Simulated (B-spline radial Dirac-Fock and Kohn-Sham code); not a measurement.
## Relative photoemission cross sections at Cr Kα (5414.7 eV): 3s, 3p1/2, 3p3/2, Eu to Pa

Calculated with a radial atomic solver, using Dirac-Hartree-Slater photoionisation with all multipoles and Dirac-Fock thresholds. Cross sections are relative to C 1s, computed as 0.2777 kb at this energy; β is from the dipole term. Free atoms in their tabulated ground configurations, whose changes along a row show as steps; without correlation, outer binding energies come out low.

```
 Z  element  σ 3s  σ 3p1/2  σ 3p3/2  β 3p3/2  binding 3p3/2 (eV)
63       Eu  29.4     35.8     65.5     1.66              1487.6
64       Gd  30.4     37.6     68.8     1.67              1560.3
65       Tb  31.4     39.3     72.3     1.67              1615.0
66       Dy  32.3     41.1     75.8     1.67              1680.5
67       Ho  33.3     42.8     79.3     1.67              1747.1
68       Er  34.2     44.6     82.9     1.67              1814.9
69       Tm  35.1     46.4     86.6     1.67              1883.8
70       Yb  36.1     48.1     90.4     1.67              1954.1
71       Lu  36.9     49.8     94.2     1.67              2035.5
72       Hf  37.8     51.5     98.0     1.67              2119.1
73       Ta  38.6     53.2      102     1.67              2204.7
74        W  39.5     54.8      106     1.66              2292.4
75       Re  40.3     56.4      110     1.65              2382.1
76       Os  41.0     58.0      114     1.65              2473.8
80       Hg  43.6     63.3      130     1.60              2860.2
81       Tl  44.1     64.4      134     1.59              2968.2
82       Pb  44.5     65.4      138     1.57              3078.5
86       Rn  45.9     68.3      154     1.48              3543.2
88       Ra  46.2     68.9      163     1.42              3799.5
89       Ac  46.3     68.9      167     1.38              3929.8
90       Th  46.2     68.8      171     1.34              4062.3
91       Pa  46.3     68.5      174     1.29              4185.5
```
